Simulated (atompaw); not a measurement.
**Cutoff test, Sm, PAW (atompaw)**

| Item | Value |
| --- | --- |
| Element | Sm |
| Generator | atompaw 4.2.0.5 |
| Type | PAW |
| Functional | PBE |
| Relativity | scalar-relativistic |
| Frozen core | [Xe] |
| Valence charge | 8 |
| Reference configuration | 4f6 5d1 6s1 6p0 |
| Partial waves | 6s (bound): rc 3.00 bohr; 6s channel at 0.45 Ry: rc 3.00 bohr; 6p (bound, empty): rc 3.00 bohr; 6p channel at 5.05 Ry: rc 3.00 bohr; 5d (bound): rc 3.00 bohr; 5d channel at 1.6 Ry: rc 2.45 bohr; 4f (bound): rc 1.65 bohr; 4f channel at 0.3 Ry: rc 1.65 bohr |
| Local potential | bessel scheme, radius 3.00 bohr |
| Core correction | smooth core density matched at 2.85 bohr |
| Augmentation charge | besselshape compensation charge, radius 2.65 bohr; PAW radius 3.00 bohr; waves and projectors: custom rrkj gramschmidtortho |

The pseudo-atom Hamiltonian at the reference potential is diagonalised in spherical Bessel functions j_l(qr) that vanish at 20 bohr, with q² up to the cutoff. All-electron valence levels (Ry): 6s -0.2371, 6p -0.0779, 5d -0.0833, 4f -0.1081.

**Question.** How do the lowest levels (Ry) of each channel move with the cutoff, and are there ghosts?

**Answer.**

```
cutoff (Ry)     s #1     s #2     p #1     p #2    p #3     d #1    d #2     f #1    f #2  Σ f·Δε (mRy)
          8  -1.0578  -0.2371  -0.1068   0.0315  0.1627  -0.0804  0.0424   0.0822  0.1963        1144.6
         15  -1.0708  -0.2371  -1.0572  -0.0775  0.0423  -0.0833  0.0418   0.0822  0.1959        1141.5
         30  -1.0723  -0.2371  -1.0750  -0.0777  0.0422  -0.0833  0.0418   0.0193  0.0828         764.1
         45  -1.0726  -0.2371  -1.0764  -0.0778  0.0422  -0.0833  0.0418  -0.1053  0.0824          16.4
         70  -1.0727  -0.2371  -1.0766  -0.0778  0.0422  -0.0833  0.0418  -0.1077  0.0824           2.5
        100  -1.0728  -0.2371  -1.0766  -0.0778  0.0422  -0.0833  0.0418  -0.1080  0.0824           0.4
        400  -1.0728  -0.2371  -1.0766  -0.0778  0.0422  -0.0833  0.0418  -0.1081  0.0824           0.0
```

Result: ghost states, extra bound levels that the all-electron valence spectrum of the same l lacks: p at -14.6 eV, s at -14.6 eV (a true bound ghost makes a file unfit for plane-wave use); 10 mRy is reached at 50 Ry and 1 mRy at 80 Ry.

The atompaw run behind this needed 11 s (wall time) on one thread (processor not recorded).
